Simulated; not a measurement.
Geometry optimisation, RKS PBE-D4/def2-SVP.

The input (input.yaml):

```yaml
crystal:
  periodic: [false, false, false]
  atoms:
    - { symbol: "N", position_ang: [0.0616, 1.7096, -0.2331] }
    - { symbol: C, position_ang: [0.676, 1.0936, 0.65] }
    - { symbol: O, position_ang: [0.5771, -0.2953, 0.7643] }
    - { symbol: Al, position_ang: [-0.3249, -1.4894, -0.2486] }
    - { symbol: H, position_ang: [-0.6207, 1.2961, -0.9539] }
    - { symbol: H, position_ang: [1.3179, 1.6596, 1.3293] }
    - { symbol: H, position_ang: [-0.3022, -3.0609, 0.079] }
    - { symbol: H, position_ang: [-1.2927, -0.9705, -1.4428] }
basis:
  gaussian: { orbitals: def2-SVP }
hamiltonian:
  xc: pbe
  dispersion: d4
relax:
  f_tol: 0.02
  max_steps: 50
```

Command:

```bash
$ dft run input.yaml --threads 1 --pin off --max-ram 2048MiB --backend cpu --events-out ev --progress --plain --runs-dir out
```

Problem. Where does it end, and by what steps?

Solution. It converged. After 8 steps the energy has fallen by 0.495 eV; H7 moved furthest, 0.28 Å.

```json
{"step": "0", "energy less start (eV)": "0.0000", "largest force component (eV/Å)": "2.820", "accepted": "yes"}
{"step": "1", "energy less start (eV)": "-0.3582", "largest force component (eV/Å)": "1.172", "accepted": "yes"}
{"step": "2", "energy less start (eV)": "-0.3581", "largest force component (eV/Å)": "1.427", "accepted": "no"}
{"step": "3", "energy less start (eV)": "-0.4667", "largest force component (eV/Å)": "0.680", "accepted": "yes"}
{"step": "4", "energy less start (eV)": "-0.4733", "largest force component (eV/Å)": "0.796", "accepted": "yes"}
{"step": "5", "energy less start (eV)": "-0.4899", "largest force component (eV/Å)": "0.120", "accepted": "yes"}
{"step": "6", "energy less start (eV)": "-0.4925", "largest force component (eV/Å)": "0.068", "accepted": "yes"}
{"step": "7", "energy less start (eV)": "-0.4944", "largest force component (eV/Å)": "0.069", "accepted": "yes"}
{"step": "8", "energy less start (eV)": "-0.4952", "largest force component (eV/Å)": "0.017", "accepted": "yes"}
```

```xyz
8
Properties=species:S:1:pos:R:3
N 0.098 1.941 -0.195
C 0.619 1.067 0.572
O 0.456 -0.280 0.582
Al -0.399 -1.533 -0.277
H -0.533 1.502 -0.890
H 1.320 1.392 1.370
H -0.121 -2.991 0.282
H -1.349 -1.155 -1.500
```

Whether the end is a true minimum wasn't checked by a vibrational analysis.

The run took 70 s on 1 CPU thread of a shared host.
